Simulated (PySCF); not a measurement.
Compound: C2H7AlO.
SMILES with atom numbers: `[CH3:1][CH2:2][O:3][AlH2:4]` (hydrogens: H5, H6, H7 on C1; H8, H9 on C2; H10, H11 on Al4)

Computed by this run: PBE0-D3(BJ)/def2-SVP geometry optimisation, gas phase in PySCF; density fitting, grid level 1; the optimiser is geomeTRIC in internal coordinates, started from a GFN2-xTB structure with every atom displaced at random (about 0.01 Å).

Step 0: E = -10819.5777 eV
```
atom  x, y, z in Å  |  force x, y, z in eV/Å
C1     -1.5443    0.2176    0.1511   -0.722   0.681  -0.824
C2     -0.5551   -0.5453   -0.6756    0.945   0.443   0.922
O3      0.7415   -0.2138   -0.3094    0.633   0.164   0.116
Al4     2.2887    0.2462    0.1981   -1.368  -0.402  -0.376
H5     -1.4209    1.3037   -0.0138    0.062  -0.118   0.083
H6     -2.5777   -0.0215   -0.1564    0.053  -0.086   0.143
H7     -1.4258    0.0196    1.2044    0.065  -0.213   0.744
H8     -0.6821   -1.6103   -0.5269   -0.286  -0.804  -0.083
H9     -0.6792   -0.3132   -1.7199   -0.288   0.057  -0.976
H10     3.2260   -0.8232    0.7319    0.642  -0.768   0.332
H11     2.6670    1.7146    0.1407    0.265   1.048  -0.082
```

Task: Estimate the geometry and energy of step 1. (The exact step hangs on the optimiser's Hessian estimate; all steps are aligned on step 0, rigid shifts and turns removed.)

Result: E = -10819.6981 eV, largest force 0.286 eV/Å
```
atom  x, y, z in Å  |  force x, y, z in eV/Å
C1     -1.5514    0.2330    0.1434    0.170   0.001   0.193
C2     -0.5364   -0.5383   -0.6777   -0.197  -0.088  -0.188
O3      0.7593   -0.2174   -0.3349   -0.001   0.036  -0.012
Al4     2.2703    0.2513    0.2131    0.243   0.034   0.066
H5     -1.4397    1.3144   -0.0216   -0.006   0.048   0.002
H6     -2.5763   -0.0542   -0.1227   -0.108  -0.039  -0.037
H7     -1.4042    0.0350    1.2205   -0.039   0.014  -0.113
H8     -0.7099   -1.6278   -0.5484    0.060   0.099  -0.003
H9     -0.7087   -0.3249   -1.7557    0.083  -0.040   0.154
H10     3.2430   -0.8962    0.7689   -0.124   0.197  -0.076
H11     2.6921    1.7993    0.1393   -0.081  -0.262   0.015
```

The energy changes by -0.1204 eV. The first-order estimate −F·Δx gives -0.3220 eV and the mean of the old and new forces, exact on a quadratic surface, -0.1280 eV. The step makes an angle of 52° with the force vector and moves no atom by more than 0.088 Å.

The cost below is that of the whole optimisation. The run took 19 s of wall time on one thread of an Arm Neoverse N1, shared host with 64 logical CPUs at a one-minute load of 52, and the process peaked at 0.39 GiB of memory.
